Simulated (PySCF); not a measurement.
Level of theory: PBE-D3(BJ)/def2-TZVP // PBE0-D3(BJ)/def2-SVP run with PySCF 2.14.0. Gas-phase values, no solvent. One relaxed conformer stands for a flexible species; it need not be the lowest. Excitations are Tamm–Dancoff values on a coarser integration grid. The basis has no diffuse functions, so Rydberg states are missing or too high.

Reference species (SMILES): `[CH2](C)[Sn]([SiH3])([SiH3])[SiH3]` (C–C–Sn–Si torsion 58°) (neutral, multiplicity 1).

| Property | Value |
|---|---|
| S1 excitation (TDA) | 5.41 eV |
| HOMO | -6.43 eV |
| LUMO | -1.22 eV |
| HOMO–LUMO gap | 5.21 eV |

After one change: the S1 excitation (TDA) goes up by 0.08 eV; the HOMO decreases by 0.20 eV; the LUMO falls by 0.10 eV; the HOMO–LUMO gap rises by 0.10 eV.

Question: What was changed between the two runs? The new species is one of these.
A. `[SiH3][Sn]([SiH3])([SiH3])[SiH3]`
B. `C[CH2][Sn]([SiH3])([SiH3])[CH2]C` (C–C–Sn–Si torsion 63°, Si–Sn–C–C torsion -56°)
C. `C[CH2][Sn]([CH2]C)([CH2]C)[CH2]C`

Answer: A, `[SiH3][Sn]([SiH3])([SiH3])[SiH3]`
